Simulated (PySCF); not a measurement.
MF for M along the halogens

PBE0 with double-zeta basis sets in PySCF, for the lowest determinant that a PBE0 search found; no spin–orbit coupling. De refers to high-spin ground-configuration atoms. A positive dipole means M(−)F(+).

| M | basis | state (unpaired electrons) | Re (Å) | ωe (cm⁻¹) | De (eV) | μ (D) |
| --- | --- | --- | --- | --- | --- | --- |
| F | def2-SVP | singlet (closed shell) | 1.377 | 1080 | 1.57 | n/a |
| Cl | x2c-SVPall | singlet (closed shell) | 1.644 | 800 | 2.40 | -1.16 |
| Br | def2-SVP | singlet (closed shell) | 1.772 | 688 | 2.49 | -1.58 |
| At | def2-SVP | singlet (closed shell) | 2.037 | 590 | 2.53 | -2.80 |

Task: The row for M = I is missing. Estimate Re, ωe and De as the mean of the rows for Br and At, and compare with the calculation.

Result: The means are 1.905 Å, 639 cm⁻¹ and 2.51 eV. PBE0 in def2-SVP gives IF as a singlet (closed shell) with Re = 1.941 Å, ωe = 632 cm⁻¹, De = 2.59 eV, so the estimate is off by -3.7 pm, +1 % and -0.08 eV.

The rows differ in basis set, which adds steps of its own.

Spin–orbit coupling is left out, which matters for elements this heavy, above all for dissociation energies.
